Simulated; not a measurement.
Q: Ionisation of neutral protactinium, [Rn] 5f2 6d1 7s2, to [Rn] 5f2 7s2 as the strength of local exchange is varied. Method: Dirac Kohn-Sham, Slater X-alpha exchange (alpha = 2/3 is LDA exchange), no correlation, spin-unpolarised, spherical densities, finite nucleus; open shells fill j = l - 1/2 first; Fermi nuclear charge, rms radius 5.6995 fm; computed with a radial shooting solver on a logarithmic mesh with Libxc functionals.

| alpha | E(Pa) (hartree) | exchange (hartree) | IE (eV) | -e of the level emptied (eV) | <r> of it (bohr) |
|---|---|---|---|---|---|
| 0.579 | -27204.5790 | -385.9174 | 4.164 | 1.305 (6d3/2) | 3.499 |
| 0.646 | -27249.2737 | -431.2993 | 4.626 | 1.654 (6d3/2) | 3.381 |
| 0.667 | -27263.2980 | -445.5538 | 4.777 | 1.772 (6d3/2) | 3.345 |
| 0.674 | -27267.9744 | -450.3085 | 4.827 | 1.812 (6d3/2) | 3.334 |
| 0.693 | -27280.6716 | -463.2224 | 4.967 | 1.923 (6d3/2) | 3.303 |
| 0.836 | -27376.4274 | -560.7974 | 6.090 | 2.844 (6d3/2) | 3.097 |
| ? | -27223.9153 | -405.5422 | 4.360 | 1.450 (6d3/2) | 3.447 |

Which alpha was used in the last row?

A: alpha = 0.608. NIST Atomic Spectra Database: 5.9 +/- 0.12 eV (semi-empirical). The Delta-SCF value meets it near alpha = 0.81. Spin polarisation and multiplet splitting are left out, so open shells lie too high by an amount that depends on their filling.

Beside tabulated values, note that spin-unpolarised runs miss the spin-polarisation part of the exchange energy of open shells.

Cost: 14 timed runs behind this took 0.24 to 0.34 s of wall time each (median 0.26 s), on one thread (processor not recorded).
